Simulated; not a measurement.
Consider the redistribution: `F[Si](F)(F)BCl` + `C[CH2][GeH2][Cl]` → `F[Si](F)(F)B(Cl)Cl` + `C[CH2][GeH3]`.

Calculated with an electronic-structure code (gas phase, PBE0-D4/def2-TZVP geometries, no zero-point term in ΔE). CCSD(T)/CBS adds triple-zeta CCSD(T) − MP2 to the extrapolated MP2 energy (def2 sets, frozen cores). DFT in def2-TZVPP. For Ge outer-core shells are correlated without core-valence functions, which leaves a few kJ/mol of doubt a bond. Scalar relativity is left out up to krypton. One conformer a species, not always the lowest.

`F[Si](F)(F)BCl`:

Cartesian coordinates in Å:
```
F -0.652 -0.367 1.864
Si 0.208 0.323 0.735
F 1.729 0.090 1.098
F -0.067 1.878 0.822
B -0.195 -0.368 -1.109
Cl -1.383 -1.601 -1.330
H 0.360 0.044 -2.079
```

`C[CH2][GeH2][Cl]`:

Z-matrix (Å, degrees):
```
C
C 1 1.521
H 1 1.093 2 111.6
H 1 1.093 2 111.1 3 -120.0
H 1 1.092 2 111.2 3 120.1
Ge 2 1.949 1 113.2 3 -60.9
H 2 1.095 1 111.3 3 59.6
H 2 1.093 1 111.2 3 178.5
Cl 6 2.168 2 107.3 1 -60.5
H 6 1.538 2 112.6 1 55.5
H 6 1.537 2 113.4 1 -177.4
```

`F[Si](F)(F)B(Cl)Cl`:

Z-matrix (Å, degrees):
```
Si
F 1 1.578
F 1 1.578 2 107.6
F 1 1.577 2 107.5 3 -115.5
B 1 2.010 2 110.8 3 121.3
Cl 5 1.732 1 120.9 2 120.5
Cl 5 1.734 1 118.7 2 -59.6
```

`C[CH2][GeH3]`:

Z-matrix (Å, degrees):
```
C
C 1 1.522
H 1 1.094 2 111.5
H 1 1.093 2 111.5 3 -120.0
H 1 1.093 2 111.5 3 120.0
Ge 2 1.960 1 113.0 3 180.0
H 2 1.093 1 110.8 3 -59.1
H 2 1.093 1 110.8 3 59.0
H 6 1.541 2 110.0 1 -59.6
H 6 1.541 2 110.0 1 59.6
H 6 1.540 2 111.1 1 -180.0
```

| level | ΔE (eV) |
| --- | --- |
| r2SCAN0-D4 | -0.10 |
| BLYP | -0.10 |
| RPA@PBE/def2-TZVPP | -0.09 |
| MP2/def2-TZVPP | -0.10 |

What does CCSD(T)/CBS give? (Estimate.)

The program gave: -0.08 eV. The listed levels differ from it by -0.02, -0.02, -0.01, -0.02 eV.

Largest T1 diagnostic among the species: 0.013.

In def2-TZVPP, CCSD(T) changes the Hartree–Fock value by −0.22 eV (the triples alone add −0.04 eV) and MP2 changes it by −0.23 eV. At CCSD(T), def2-SVP lies −0.19 eV from the extrapolated value and def2-TZVPP −0.01 eV. Leaving LDA and LC-ωPBE aside and taking each functional with its dispersion term where it has one, the values, not all of them listed here, spread over 0.17 eV, from revPBE-D4 to BHLYP-D4. LDA lies −0.12 eV from PBE without D4.

CCSD(T)/CBS has its own doubt, a few kJ/mol and more with outer-core shells, so smaller differences from it don't rank the levels.

Wall-clock times of runs on species here (7 to 11 atoms): revPBE-D4/def2-TZVPP single point (4 runs), 1.4 to 2.9 s each; PBE-D4/def2-TZVPP single point (4 runs), 1.8 to 3.8 s each; BHLYP-D4/def2-TZVPP single point (4 runs), 2 to 5.5 s each; r2SCAN0-D4/def2-TZVPP single point (4 runs), 3.2 to 8 s each; PBE0-D4/def2-TZVP relaxation (4 runs), 13 s to 2.1 min each; CCSD(T)/def2-TZVPP single point (4 runs), 76 s to 4.1 min each. They ran on 4 threads of Arm Neoverse N1 or Arm Neoverse V2 (where recorded). Some hosts were shared, and the program was a development build.
